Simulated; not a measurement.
The numbers below are computed, except where a source is named.
Sg2+, configuration [Rn] 5f14 6d3 7s1 (the NIST ground configuration).

Code: a radial shooting solver on a logarithmic mesh with Libxc functionals. Model: non-relativistic Kohn-Sham, Slater X-alpha with alpha = 0.615, spin-polarised, spherical densities, point nucleus; open shells are filled with parallel spins first (spin-orbit coupling, left out, can overturn this in heavy ions); relativity is left out, which matters for an element this heavy.

Energy parts (hartree):
| part | energy |
|---|---|
| total | -35864.9818 |
| kinetic | 35864.9818 |
| electron-nucleus | -85082.5305 |
| Hartree | 13837.1220 |
| exchange | -484.5551 |

Orbitals (lengths in bohr, moments of r in powers of bohr; <r^-3> diverges for s and p1/2; r(max) is where P^2 peaks):
orbital,occ.,eigenvalue (hartree),r(max),<r^4>,<r^-3>
1s up,1,-4949.580,0.009473,1.854e-07,-
1s down,1,-4949.579,0.009473,1.854e-07,-
2s up,1,-883.5612,0.05106,0.00002836,-
2s down,1,-883.5582,0.05106,0.00002836,-
2p up,3,-859.0009,0.03944,0.00001743,43730
2p down,3,-858.9983,0.03944,0.00001743,43730
3s up,1,-233.5230,0.1368,0.0008734,-
3s down,1,-233.5216,0.1368,0.0008734,-
3p up,3,-221.1009,0.1278,0.0007465,10200
3p down,3,-221.0996,0.1278,0.0007465,10200
3d up,5,-197.8237,0.09897,0.0004624,1885
3d down,5,-197.8218,0.09897,0.0004624,1885
4s up,1,-63.76884,0.2932,0.01528,-
4s down,1,-63.76650,0.2932,0.01528,-
4p up,3,-57.74757,0.2888,0.01525,2817
4p down,3,-57.74515,0.2888,0.01525,2817
4d up,5,-46.42690,0.2747,0.01472,487.6
4d down,5,-46.42419,0.2747,0.01472,487.6
4f up,7,-30.51153,0.2266,0.01246,135.3
4f down,7,-30.50905,0.2266,0.01246,135.3
5s up,1,-14.93675,0.5807,0.2325,-
5s down,1,-14.93175,0.5807,0.2323,-
5p up,3,-12.39098,0.5918,0.2675,759.2
5p down,3,-12.38580,0.5918,0.2672,759.3
5d up,5,-7.80951,0.6171,0.3789,114.6
5d down,5,-7.80327,0.6171,0.3776,114.7
5f up,7,-2.16093,0.6831,1.127,21.16
5f down,7,-2.14690,0.6826,1.087,21.31
6s up,1,-2.64509,1.219,5.662,-
6s down,1,-2.59080,1.214,5.458,-
6p up,3,-1.89202,1.316,8.844,122.5
6p down,3,-1.82638,1.308,8.390,126.5
6d up,3,-0.79371,1.666,35.94,10.26
6d down,0,-0.69775,1.636,33.51,11.02
7s up,1,-0.62600,2.929,188.8,-
7s down,0,-0.51192,2.932,222.4,-

The highest occupied level is 7s up at -17.034 eV. The configuration is held as typed, so some empty levels lie below it. The spin density at the nucleus is 19.57 e/bohr^3 (1s 0.00, 2s -0.03, 3s -0.07, 4s -0.03, 5s 0.04, 6s -3.53, 7s 23.19). Summed over all electrons, <r^2> = 66.96 bohr^2, which gives a Langevin (diamagnetic) susceptibility term of -53 x 10^-6 cm^3/mol.

Cost: the run behind this took 0.37 s of wall time on one thread (processor not recorded).
